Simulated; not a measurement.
Consider the substitution at a C–Si bond: `B[SiH](F)CC=N` + CH₃OH → `COCC=N` + `B[SiH2]F`.

Gas-phase electronic energies from the program, PBE0-D4/def2-TZVP geometries. CCSD(T)/CBS adds triple-zeta CCSD(T) − MP2 to the extrapolated MP2 energy (def2 sets, frozen cores). This one scheme is used for every species. Functionals use def2-TZVPP. One conformer a species, not always the lowest.

```
             level  ΔE (eV)
            PBE-D4     0.86
           PBE0-D4     0.88
           ωB97X-V     0.80
           ωB97M-V     0.85
    MP2/def2-QZVPP     0.93
SCS-MP2/def2-QZVPP     0.86
     MP2/CBS(def2)     0.96
    CCSD/CBS(def2)     0.87
```

(1) What does CCSD(T)/CBS give? (Best estimate.)

Largest T1 diagnostic among the species: 0.012.

Results:

(1) The program gave: +0.87 eV. The listed levels differ from it by -0.01, 0.01, -0.07, -0.02, 0.06, -0.01, 0.09, 0.00 eV.

The D4 term adds +0.03 eV with B3LYP and +0.02 eV with PBE0; it sums over pairs of atoms, weighted by their polarisabilities, and B3LYP, whose exchange is more repulsive, gets the larger term. In def2-TZVPP, CCSD(T) changes the Hartree–Fock value by +0.10 eV (the triples alone add +0.00 eV) and MP2 changes it by +0.18 eV.

B3LYP here is the variant with VWN-RPA as its local correlation; programs differ in this.

CCSD(T)/CBS has its own doubt, a few kJ/mol and more with outer-core shells, so smaller differences from it don't rank the levels.

Wall times of runs on species here (6 to 13 atoms): PBE0-D4/def2-TZVPP single point (4 runs), 1.1 to 3.3 s each; wB97X-V/def2-TZVPP single point (4 runs), 3.2 to 8.5 s each; MP2/def2-QZVPP single point (3 runs), 6.5 to 27 s each; CCSD(T)/def2-TZVPP single point (4 runs), 6.5 s to 13 min each. They ran on 2 to 4 threads of various Arm Neoverse and Intel Xeon processors (where recorded). Some hosts were shared, and the program was a development build.
